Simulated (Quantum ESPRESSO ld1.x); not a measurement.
Q: Species: Np24+. Configuration: [Xe] 4f14 5d1 (the NIST ground configuration). All-electron calculation, Dirac Kohn-Sham, LDA (Slater exchange, Perdew-Zunger correlation), spin-unpolarised, spherical densities, point nucleus; open shells are shared between the two j in proportion to 2j + 1. Program: ld1.x of Quantum ESPRESSO 7.5.

Spin-orbit splittings of the eigenvalues, e(l+1/2) - e(l-1/2), with zeta = 2 splitting/(2l+1) and mean radii in bohr:

| shell | occ. | splitting (eV) | zeta (eV) | <r> j=l-1/2 | <r> j=l+1/2 |
|---|---|---|---|---|---|
| 2p | 6 | ? | ? | 0.04494 | 0.05531 |
| 3p | 6 | 934.9 | 623.3 | 0.1358 | 0.1545 |
| 3d | 10 | 188.8 | 75.52 | 0.1330 | 0.1385 |
| 4p | 6 | 248.1 | 165.4 | 0.3111 | 0.3472 |
| 4d | 10 | 45.87 | 18.35 | 0.3424 | 0.3530 |
| 4f | 14 | 12.29 | 3.512 | 0.3379 | 0.3429 |
| 5p | 6 | 70.76 | 47.17 | 0.6382 | 0.6968 |
| 5d | 1 | 12.60 | 5.042 | 0.7347 | 0.7508 |

Estimate the 2p splitting.

A: 4039 eV (zeta = 2693 eV).

Timing: the calculation behind this took 0.79 s (wall time) on one thread (processor not recorded).
